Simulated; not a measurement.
Intended: AlCl, charge -1, doublet, geometry from GFN2-xTB (such geometries of metal compounds can be far from the true shape) (a state made from the parent by changing its charge; the spin is typed, not shown lowest) (a gas-phase anion, which may not be bound at this level), HF/def2-SVP.

Here is a job for the program.
Input:
```yaml
crystal:
  periodic: [false, false, false]
  atoms:
    - {symbol: Al, position_ang: [-0.00000000, -0.00000000, -1.40501930]}
    - {symbol: Cl, position_ang: [0.00000000, 0.00000000, 1.07442652]}
basis:
  gaussian:
  orbitals: def2-SVP
hamiltonian:
  xc: hf
total_charge: -1
magnetization: {spin_polarized: true, initial_magnetization: 1}
```

It wrote (shortened):

```
Error: YAML parse error: error: line 7 column 11: `gaussian:` is empty; name the basis at `orbitals`, or remove the key
 --> <input>:7:11
  |
5 |     - {symbol: Cl, position_ang: [0.00000000, 0.00000000, 1.07442652]}
6 | basis:
7 |   gaussian:
  |           ^ `gaussian:` is empty; name the basis at `orbitals`, or remove the key
8 |   orbitals: def2-SVP
9 | hamiltonian:
  |
```

Find the mistake and give the fix.

The block under gaussian lost its indent. The program stops before any SCF cycle: `Error: YAML parse error: error: line 7 column 11: 'gaussian:' is empty; name the basis at 'orbitals', or remove the key`. Mend: indent orbitals under gaussian.
Input:
```diff
   gaussian:
-  orbitals: def2-SVP
+    orbitals: def2-SVP
 hamiltonian:
```
The mended run converges to -701.23077 Eh.
